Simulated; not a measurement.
A set of 12 reactions (isomerisation), with CCSD(T)/CBS values in kJ/mol:

```tsv
reaction	ΔE
`C[Si](C)(N)F` → `FCNC[SiH3]`	432.2
`C[C@@H]1CCC[C@@H](C)C1` → `C[C@H]1CC[C@H](C)CC1`	-7.3
`C=C([SiH3])CC` → `C/C=C\C[SiH3]`	-5.5
`FCCC[SiH3]` → `CC[SiH](C)F`	-266.1
`[SiH3]OC[SiH2]Cl` → `C[SiH2]O[SiH2]Cl`	-239.1
`CO[SiH2]CN` → `CN(C)[SiH2]O`	-104.2
`BC(=O)OC` → `C=COBO`	-266.9
`C=C([SiH3])CC` → `C[Si]1(C)CC1`	-43.6
`[SiH3]OC[SiH2]Cl` → `O[SiH]([SiH3])CCl`	55.9
`C[C@@H]1CCC[C@@H](C)C1` → `C[C@@H]1CCC[C@H](C)C1`	-7.3
`C[C@@H]1CCC[C@@H](C)C1` → `C=C(C)C(CC)CC`	78.8
`CB(C)[SeH]` → `CBC[SeH]`	112.8
```

Isolated molecules relaxed with PBE0-D4/def2-TZVP; ΔE leaves out vibrations. CCSD(T)/CBS adds triple-zeta CCSD(T) − MP2 to the extrapolated MP2 energy (def2 sets, frozen cores). DFT in def2-TZVPP. B3LYP here is the variant with VWN-RPA as its local correlation; programs differ in this. For Se outer-core shells are correlated without core-valence functions, which leaves a few kJ/mol of doubt a bond. Scalar relativity is left out up to krypton. One conformer a species, not always the lowest. Close contacts that the SMILES don't draw, and that count in the energies: Se···B 2.35 Å in `CBC[SeH]`.

Q: Give the mean, mean absolute and largest difference (level minus CCSD(T)/CBS, kJ/mol) for: PBE-D4, PBE0-D4, B3LYP-D4, ωB97X-V, ωB97M-V, B2PLYP, B3LYP, HF/def2-TZVPP, MP2/def2-TZVPP, CCSD/def2-TZVPP, MP2/def2-QZVPP, SCS-MP2/def2-QZVPP, MP2/CBS(def2), CCSD/CBS(def2). (Best estimate.)

A: Computed: 
```tsv
level	mean	mean absolute	largest
PBE-D4	-0.8	11.8	-31.6
PBE0-D4	-0.5	8.6	-19.4
B3LYP-D4	0.7	6.0	-15.9
ωB97X-V	2.6	7.9	-21.0
ωB97M-V	0.4	4.0	-11.6
B2PLYP	0.3	4.1	9.8
B3LYP	0.2	7.8	-19.4
HF/def2-TZVPP	5.5	10.9	31.1
MP2/def2-TZVPP	-0.7	4.5	-9.4
CCSD/def2-TZVPP	1.3	2.6	-7.7
MP2/def2-QZVPP	-1.3	5.9	14.4
SCS-MP2/def2-QZVPP	0.8	2.5	11.3
MP2/CBS(def2)	-1.5	6.5	17.7
CCSD/CBS(def2)	0.5	1.6	3.8
```

The largest T1 diagnostic in the set is 0.018, for `BC(=O)OC` (customary mark 0.02).

CCSD(T)/CBS is a level of theory with its own doubt, and the functionals carry their triple-zeta basis error, so these figures describe this set and don't rank the functionals.

Wall-clock times of runs on species here (10 to 24 atoms): PBE-D4/def2-TZVPP single point (20 runs), 1.1 to 8.5 s each on 2 to 4 threads, plus one NVIDIA H100 GPU for 4 of the runs; B97M-V/def2-TZVPP single point (14 runs), 3 to 20 s each on 2 to 4 threads, plus one NVIDIA H100 GPU for 3 of the runs; MP2/def2-QZVPP single point (20 runs), 5.5 to 52 s each on 2 to 4 threads, plus one NVIDIA H100 GPU for 4 of the runs; CCSD(T)/def2-TZVPP single point (20 runs), 26 s to 6.8 min each on 2 to 4 threads, plus one NVIDIA H100 GPU for 4 of the runs. They ran on various AMD EPYC, Arm Neoverse and Intel Xeon processors (where recorded). Some hosts and some GPUs were shared, and the program was a development build.
